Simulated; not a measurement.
Born–Oppenheimer molecular dynamics of ClH6NSi2 (10 atoms, charge 0, multiplicity 1). It starts from a relaxed structure.

Method: RKS PBE-D4/6-31G*.

```yaml
ensemble: NVT, Langevin thermostat
time_step: 1 fs
steps_asked: 69
set_temperature: 1000 K
friction: 0.02 /fs
seed: 397770
```

First frame:

```xyz
10
Properties=species:S:1:pos:R:3
Si 0.059 0.061 -0.051
Si 0.001 -0.070 2.288
H -1.386 -0.373 2.771
H 0.922 -1.164 2.748
H 0.460 1.224 2.895
N 1.716 0.205 -0.541
H 2.392 -0.471 -0.182
H 1.920 0.426 -1.517
H -0.656 1.242 -0.629
Cl -0.972 -1.628 -0.808
```

Q: What does the run give?

A: The run went to its last step.

| Property | Result |
| --- | --- |
| steps done | 69 |
| time covered | 69 fs |
| mean temperature over the second half | 809 K |
| spread of the potential energy over the second half | 11.5 meV per atom |
| mean potential energy of the second half above the start | 73.4 meV per atom |

The mean temperature of the second half is 19 % below the set value. A run of 0.069 ps of so small a system gives no equilibrium averages.

Q: What happens to the structure?

A: The same pairs are bonded in the first frame and the last. Pairs count as bonded within 1.25 times the sum of covalent radii (0.12 Å more for H–H). This is one draw of velocities; another would differ in detail.

Q: How do temperature and energy run in time?

A: 
```tsv
time (fs)	T (K)	potential energy less start (eV)
0	900	0.000
5	676	0.723
10	451	1.039
15	571	0.910
20	735	0.862
25	877	0.955
30	754	0.954
35	1016	0.556
40	994	0.546
45	785	0.827
50	861	0.635
55	678	0.832
60	574	0.791
65	831	0.749
```

The run took 2.9 min on 1 thread of Intel(R) Xeon(R) Platinum 8488C (Sapphire Rapids) (shared host), peak memory 0.14 GiB.
